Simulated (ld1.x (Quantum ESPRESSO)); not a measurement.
LDA (PZ) ultrasoft dataset for helium, scalar-relativistic all-electron reference.

| Property | Result |
| --- | --- |
| Element | helium (He) |
| Generator | ld1.x (Quantum ESPRESSO) 7.5 |
| Type | ultrasoft |
| Functional | LDA (PZ) |
| Relativity | scalar-relativistic |
| Frozen core | none |
| Valence charge | 2 |
| Reference configuration | 1s2 |
| Partial waves | 1s (bound): rcut 0.80, rcutus 0.90 bohr; 1s channel at 2.15 Ry: rcut 0.80, rcutus 0.90 bohr |
| Local potential | all-electron potential smoothed inside 1.02 bohr (lloc = -1) |
| Core correction | none |
| Augmentation charge | built from norm-conserving waves at rcut, not smoothed further |

All-electron outer shells of the reference configuration (LDA (PZ), scalar-relativistic, ld1.x):

```tsv
shell	level (eV)	outermost node (bohr)	outermost maximum (bohr)
1s	-15.52	–	0.57
```

Question: Does the generator finish with these settings?

Answer: Yes, a potential is produced and its reference levels are reproduced.

Question: Estimate the cutoffs (Ry, on a coarse ladder) from which the occupation-weighted sum of valence levels, in a spherical-Bessel basis at the reference potential, stays within 10 and 1 mRy of its value at 400 Ry.

Answer: 45 Ry and 60 Ry.

Question: What does a ghost test show?

Answer: No extra level below or beside the all-electron valence levels (s, p, d, f tested).

Question: Is the overlap operator S = 1 + Σ q|β⟩⟨β| positive definite (Bessel basis up to 400 Ry)?

Answer: Yes: its lowest eigenvalue is 1.00 (s channel).

Question: Tests: 1s1; 1s1.5. Which has the largest error in its energy relative to the reference configuration, and how large is it?

Answer: 1s1, with +26 meV (all-electron minus pseudo) on +26.49 eV.

Timing: the run behind this needed 0.29 s (wall time) on one thread (processor not recorded).
